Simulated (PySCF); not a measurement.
Species: C₆H₉FO.
Atom-mapped SMILES: `[F:1][C@@H:2]1[CH2:3][O:4][CH2:5][C:6]12[CH2:7][CH2:8]2` (hydrogens: H9 on C2; H10, H11 on C3; H12, H13 on C5; H14, H15 on C7; H16, H17 on C8)

Computed geometry: GFN2-xTB, gas phase.

Q: Give the optimised bond lengths and angles.

A: 
| bond | length (pm) | order |
| --- | --- | --- |
| F1–C2 | 138.1 | single |
| C2–C3 | 153.9 | single |
| C3–O4 | 140.8 | single |
| O4–C5 | 141.3 | single |
| C5–C6 | 152.2 | single |
| C6–C7 | 149.7 | single |
| C7–C8 | 149.8 | single |
| C2–C6 | 152.1 | single |
| C6–C8 | 149.9 | single |
| C2–H9 | 109.5 | single |
| C3–H10 | 108.9 | single |
| C3–H11 | 110.0 | single |
| C5–H12 | 110.2 | single |
| C5–H13 | 109.0 | single |
| C7–H14 | 107.9 | single |
| C7–H15 | 107.9 | single |
| C8–H16 | 108.0 | single |
| C8–H17 | 107.9 | single |

Orders are formal, as drawn. A selection of angles:
| angle | degrees |
| --- | --- |
| F1–C2–C3 | 110.1 |
| F1–C2–C6 | 111.9 |
| F1–C2–H9 | 105.7 |
| C3–C2–C6 | 103.2 |
| C3–C2–H9 | 113.2 |
| C6–C2–H9 | 112.9 |
| C2–C3–O4 | 106.4 |
| C2–C3–H10 | 113.8 |
| C2–C3–H11 | 108.1 |
| O4–C3–H10 | 108.0 |
| O4–C3–H11 | 111.0 |
| H10–C3–H11 | 109.5 |
| C3–O4–C5 | 106.8 |
| O4–C5–C6 | 105.3 |
| O4–C5–H12 | 110.2 |
| O4–C5–H13 | 107.8 |
| C6–C5–H12 | 110.4 |
| C6–C5–H13 | 113.6 |
| H12–C5–H13 | 109.4 |
| C5–C6–C7 | 122.5 |
| C5–C6–C8 | 122.2 |
| C7–C6–C8 | 60.0 |
| C2–C6–C5 | 104.9 |
| C2–C6–C7 | 121.6 |
| C2–C6–C8 | 121.1 |
| C6–C7–C8 | 60.1 |
| C6–C7–H14 | 117.7 |
| C6–C7–H15 | 117.7 |
| C8–C7–H14 | 118.6 |
| C8–C7–H15 | 118.6 |
| H14–C7–H15 | 114.0 |
| C7–C8–H16 | 118.2 |
| C7–C8–H17 | 118.5 |
| C6–C8–C7 | 59.9 |
| C6–C8–H16 | 118.1 |
| C6–C8–H17 | 118.0 |
| H16–C8–H17 | 113.9 |

Dihedral angles: F1–C2–C3–O4 -138° (anticlinal); C2–C3–O4–C5 35° (synclinal); C3–O4–C5–C6 -37° (synclinal); O4–C5–C6–C7 168° (antiperiplanar); C5–C6–C7–C8 111° (anticlinal); F1–C2–C6–C5 115° (anticlinal); C5–C6–C8–C7 -112° (anticlinal).

The 5-membered ring C2–C3–O4–C5–C6 has internal angles of 103.2° to 106.8° (sum 527°, against 540° for a flat polygon); it is puckered, 0.15 Å rms from its mean plane, widest ring torsion 37°. The C–C distances run from 1.497 Å (C6–C7, drawn single) to 1.539 Å (C2–C3, drawn single), a spread of 0.042 Å. All internal angles of the 3-membered ring C6–C7–C8 are 60.0°. Of the pairs four or more bonds apart, F1···H15 is among the closest relative to their van der Waals radii: 2.60 Å, 97 % of the sum of Bondi's values.

Point group: C1 (no symmetry element, even within 0.4 Å). Not checked by GFN2-xTB frequencies. One conformer, not necessarily the lowest.

The TDDFT CAM-B3LYP/def2-SVPD run behind this (17 atoms in its input) took 4.6 min on one thread of Intel Xeon at 2.5 GHz, with a peak memory of 1 GiB. The host was shared with other jobs.
